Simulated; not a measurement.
Reactions of CH$_{5}$FOSi$_{2}$ (`FC1([SiH3])O[SiH2]1`).

Calculated with an electronic-structure code (gas phase, PBE0-D4/def2-TZVP geometries, no zero-point term in ΔE). CBS: MP2 limit from def2 TZ/QZ plus the TZ coupled-cluster correction, frozen cores. This one scheme is used for every species, atoms too. Functionals use def2-TZVPP. No spin–orbit coupling; open shells (•) take unrestricted orbitals. Spin–orbit coupling would lower the free atoms: a little for C, F, O, Si. For Mg, Se outer-core shells are correlated without core-valence functions, so the limit isn't a true one: a few kJ/mol of doubt a bond, and 10 to 20 or more in all where bonds break to atoms. Scalar relativity is left out up to krypton. One conformer a species, not always the lowest.

```json
{"reaction": "`FC1([SiH3])O[SiH2]1` + `FC[SiH]([SiH3])Cl` → `FC[SiH]([SiH3])[SiH3]` + `FC1(Cl)O[SiH2]1`", "MP2/CBS(def2) (eV)": "1.45", "ωB97X-V (eV)": "1.31", "PBE-D4 (eV)": "1.14", "HF/CBS(def2) (eV)": "1.52", "CCSD(T)/CBS(def2) (eV)": "1.38"}
{"reaction": "`FC1([SiH3])O[SiH2]1` → `O=C[SiH](F)[SiH3]`", "MP2/CBS(def2) (eV)": "-1.73", "ωB97X-V (eV)": "-1.72", "PBE-D4 (eV)": "-1.68", "HF/CBS(def2) (eV)": "-2.15", "CCSD(T)/CBS(def2) (eV)": "-1.80"}
{"reaction": "`FC1([SiH3])O[SiH2]1` + `OC(Cl)Cl` → `OC([SiH3])Cl` + `FC1(Cl)O[SiH2]1`", "MP2/CBS(def2) (eV)": "0.01", "ωB97X-V (eV)": "0.00", "PBE-D4 (eV)": "0.05", "HF/CBS(def2) (eV)": "-0.05", "CCSD(T)/CBS(def2) (eV)": "0.02"}
{"reaction": "`FC1([SiH3])O[SiH2]1` + `[OH][MgH]` → `[MgH][O][SiH3]` + `FC1O[SiH2]1`", "MP2/CBS(def2) (eV)": "-1.39", "ωB97X-V (eV)": "-1.37", "PBE-D4 (eV)": "-1.21", "HF/CBS(def2) (eV)": "-1.71", "CCSD(T)/CBS(def2) (eV)": "-1.38"}
{"reaction": "`FC1([SiH3])O[SiH2]1` → C• + F• + 5 H• + O• + 2 Si•", "MP2/CBS(def2) (eV)": "35.64", "ωB97X-V (eV)": "35.22", "PBE-D4 (eV)": "35.53", "HF/CBS(def2) (eV)": "24.52", "CCSD(T)/CBS(def2) (eV)": "34.97"}
{"reaction": "`FC1([SiH3])O[SiH2]1` → `OC1(F)[SiH2][SiH2]1`", "MP2/CBS(def2) (eV)": "1.12", "ωB97X-V (eV)": "1.01", "PBE-D4 (eV)": "0.80", "HF/CBS(def2) (eV)": "1.21", "CCSD(T)/CBS(def2) (eV)": "1.03"}
{"reaction": "`FC1([SiH3])O[SiH2]1` → `O=C[SiH2][SiH2]F`", "MP2/CBS(def2) (eV)": "-1.70", "ωB97X-V (eV)": "-1.68", "PBE-D4 (eV)": "-1.61", "HF/CBS(def2) (eV)": "-2.12", "CCSD(T)/CBS(def2) (eV)": "-1.77"}
{"reaction": "`FC1([SiH3])O[SiH2]1` + `BN=C` → `C=NB[SiH3]` + `FC1O[SiH2]1`", "MP2/CBS(def2) (eV)": "-0.02", "ωB97X-V (eV)": "-0.06", "PBE-D4 (eV)": "-0.14", "HF/CBS(def2) (eV)": "-0.04", "CCSD(T)/CBS(def2) (eV)": "-0.05"}
{"reaction": "`FC1([SiH3])O[SiH2]1` + `N=C(N)O` → `N/C(O)=N\\[SiH3]` + `FC1O[SiH2]1`", "MP2/CBS(def2) (eV)": "-0.85", "ωB97X-V (eV)": "-0.81", "PBE-D4 (eV)": "-0.74", "HF/CBS(def2) (eV)": "-0.98", "CCSD(T)/CBS(def2) (eV)": "-0.79"}
{"reaction": "`FC1([SiH3])O[SiH2]1` + H₂Se → `FC1([SeH])O[SiH2]1` + SiH₄", "MP2/CBS(def2) (eV)": "0.26", "ωB97X-V (eV)": "0.29", "PBE-D4 (eV)": "0.26", "HF/CBS(def2) (eV)": "0.32", "CCSD(T)/CBS(def2) (eV)": "0.30"}
```

Largest T1 diagnostic: 0.017, for `C=NB[SiH3]`.

Wall-clock times of runs on species here (3 to 14 atoms): PBE-D4/def2-TZVPP single point (19 runs), 0.45 to 16 s each on 2 to 4 threads, plus one NVIDIA H100 GPU for one of the runs; PBE0-D4/def2-TZVPP single point (19 runs), 0.4 to 12 s each on 2 to 4 threads, plus one NVIDIA H100 GPU for one of the runs; wB97X-V/def2-TZVPP single point (19 runs), 1.3 to 29 s each on 2 to 4 threads, plus one NVIDIA H100 GPU for one of the runs; PBE0-D4/def2-TZVP relaxation (19 runs), 2 s to 3 min each on 2 to 4 threads, plus one NVIDIA H100 GPU for one of the runs; CCSD(T)/def2-TZVPP single point (19 runs), 0.95 s to 3.2 min each on 2 to 4 threads, plus one NVIDIA H100 GPU for one of the runs; PBE0-D4/def2-TZVP vibrational analysis (12 runs), 4.2 s to 4.6 min each on 2 to 4 threads. They ran on various AMD EPYC, Arm Neoverse and Intel Xeon processors (where recorded). Some hosts and some GPUs were shared with other jobs. The program was a development build.
